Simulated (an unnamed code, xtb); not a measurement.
CH4AlBO: 5 structures ranked

5 gas-phase structures of CH4AlBO, found in a search over its isomers (lower ones may exist). Each was relaxed with GFN2-xTB:

A. a singlet given by its coordinates
B. a singlet given by its coordinates
C. `B=[CH][AlH][OH]`, a singlet
D. `[CH3][AlH][B]=O`, a singlet
E. `O=B[CH2][AlH2]`, a singlet

A (Å):

```
atom    x (Å)    y (Å)    z (Å)
   C  -0.5958  -0.6687  -0.2072
  Al   0.8857   0.6767  -0.1242
   B  -0.2463  -0.5640   1.3707
   O   0.7588   0.3274   1.5829
   H   1.8543   1.6563  -0.7911
   H  -0.7303  -1.1299   2.2749
   H  -1.6089  -0.3681  -0.4840
   H  -0.4357  -1.6504  -0.6590
```

Close contacts (Å): C1–Al2 2.00, C1–B3 1.62, Al2–B3 2.25, Al2–O4 1.75, B3–O4 1.36, C1–H7 1.09, C1–H8 1.09, Al2–H5 1.53, B3–H6 1.17.

B (Å):

```xyz
8

C     0.6111   -0.4794   -1.0312
Al   -1.0480    0.0024    0.3494
B     0.6543   -1.2731    0.2261
O    -0.0164   -1.3702    1.2669
H    -0.8974    1.2702    1.2086
H    -2.4125   -0.6428    0.0547
H     0.4317   -1.0179   -1.9605
H     1.4219    0.2269   -1.2066
```

Close contacts (Å): C1–Al2 2.21, C1–B3 1.49, Al2–B3 2.13, Al2–O4 1.95, B3–O4 1.24, C1–H7 1.09, C1–H8 1.09, Al2–H5 1.54, Al2–H6 1.54.

Question: Which do you expect lowest at r2SCAN-D4/def2-SVP, and how would the others follow?

Answer: Calculated order at r2SCAN-D4/def2-SVP: A (0.0), E (9.2), B (12.5), D (13.7), C (44.1) kcal/mol.

Energies above the lowest of each column, in kcal/mol; the last columns are at B3LYP/6-31G* geometries and were run for some of them only (a dash: not run or not comparable):

```json
{"structure": "A", "GFN2-xTB": "0.0", "HF/STO-3G": "0.0", "r2SCAN-D4/def2-SVP": "0.0", "B3LYP/6-31G*": "0.0", "CCSD(T)/def2-TZVP": "0.0"}
{"structure": "E", "GFN2-xTB": "1.4", "HF/STO-3G": "9.3", "r2SCAN-D4/def2-SVP": "9.2", "B3LYP/6-31G*": "8.8", "CCSD(T)/def2-TZVP": "10.9"}
{"structure": "B", "GFN2-xTB": "1.4", "HF/STO-3G": "33.6", "r2SCAN-D4/def2-SVP": "12.5", "B3LYP/6-31G*": "12.6", "CCSD(T)/def2-TZVP": "–"}
{"structure": "D", "GFN2-xTB": "19.0", "HF/STO-3G": "6.4", "r2SCAN-D4/def2-SVP": "13.7", "B3LYP/6-31G*": "12.0", "CCSD(T)/def2-TZVP": "13.4"}
{"structure": "C", "GFN2-xTB": "21.2", "HF/STO-3G": "98.6", "r2SCAN-D4/def2-SVP": "44.1", "B3LYP/6-31G*": "–", "CCSD(T)/def2-TZVP": "–"}
```

Every level run on A puts it lowest or level with the lowest. Flexible structures stand in one conformer each, not always the lowest. Frequencies (B3LYP/6-31G*) were run for A, D, E alone.

Over these structures GFN2-xTB departs from r2SCAN-D4/def2-SVP by 7.9 kcal/mol on average once a common shift is removed. The r2SCAN-D4/def2-SVP energy: about 2 s on a shared host (unnamed code, xtb 6.7.1 (Pople sets with spherical d functions)).

Hardware for the timed runs behind this: one thread of AMD EPYC 7R43 (Zen 3). The machines were shared with other jobs. The unnamed code was a development build.
